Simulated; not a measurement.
Reactions of CH6AlNSi, SMILES `[AlH2][N]=C[SiH3]`.

Gas-phase electronic energies from the program, PBE0-D4/def2-TZVP geometries. CBS: MP2 limit from def2 TZ/QZ plus the TZ coupled-cluster correction, frozen cores. This one scheme is used for every species, atoms too. Double bonds are as drawn, so ΔE can hold a change between cis and trans. DFT in def2-TZVPP. Open shells (•) are unrestricted, without spin–orbit coupling. Spin–orbit coupling would lower the free atoms: a little for Al, C, Si. Each species was taken in one conformer, which may not be the lowest. Close contacts that the SMILES don't draw, and that count in the energies: H···Al 1.95 Å in `CB[NH][AlH2]`.

| reaction | HF/CBS(def2) (eV) | ωB97X-V (eV) | ωB97M-V (eV) | CCSD(T)/CBS(def2) (eV) |
| --- | --- | --- | --- | --- |
| `[AlH2]/[N]=C\[SiH3]` + `N=CO` → `O/C=N/[SiH3]` + `C=[N][AlH2]` | -0.76 | -0.62 | -0.62 | -0.61 |
| `[AlH2]/[N]=C\[SiH3]` + `CC(N)=S` → `CC(=S)[NH][AlH2]` + `N=C[SiH3]` | -0.06 | -0.07 | -0.06 | -0.12 |
| `[AlH2]/[N]=C\[SiH3]` + `C=C[Si](N)(O)Cl` → `C=C[Si](N)(Cl)O[SiH3]` + `C=[N][AlH2]` | -1.50 | -1.25 | -1.24 | -1.24 |
| `[AlH2]/[N]=C\[SiH3]` + `OC1CC1` → `O[C]1([AlH2])CC1` + `N=C[SiH3]` | 1.10 | 0.96 | 0.96 | 0.94 |
| `[AlH2]/[N]=C\[SiH3]` → Al• + C• + 6 H• + N• + Si• | 24.06 | 33.48 | 33.36 | 33.25 |
| `[AlH2]/[N]=C\[SiH3]` → `C=[N][AlH2]` + `[SiH2]` | 2.09 | 2.41 | 2.27 | 2.32 |
| `[AlH2]/[N]=C\[SiH3]` + `N=CCF` → `FC/C=N\[SiH3]` + `C=[N][AlH2]` | -0.50 | -0.40 | -0.40 | -0.37 |
| `[AlH2]/[N]=C\[SiH3]` + `O=C[SiH](O)Cl` → `O=C[SiH](Cl)O[SiH3]` + `C=[N][AlH2]` | -1.45 | -1.19 | -1.18 | -1.20 |
| `[AlH2]/[N]=C\[SiH3]` + `CBN` → `CB[NH][AlH2]` + `N=C[SiH3]` | 0.19 | 0.07 | 0.07 | 0.03 |

Largest T1 diagnostic: 0.018, for Al•.

Wall-clock times of runs on species here (3 to 15 atoms): PBE0-D4/def2-TZVPP single point (18 runs), 0.25 to 6 s each on 2 to 4 threads, plus one NVIDIA H100 GPU for 2 of the runs; PBE0-D4/def2-TZVP vibrational analysis (13 runs), 0.9 s to 3.4 min each on 2 to 4 threads. They ran on various AMD EPYC, Arm Neoverse and Intel Xeon processors (where recorded). Some hosts and some GPUs were shared, and the program was a development build.
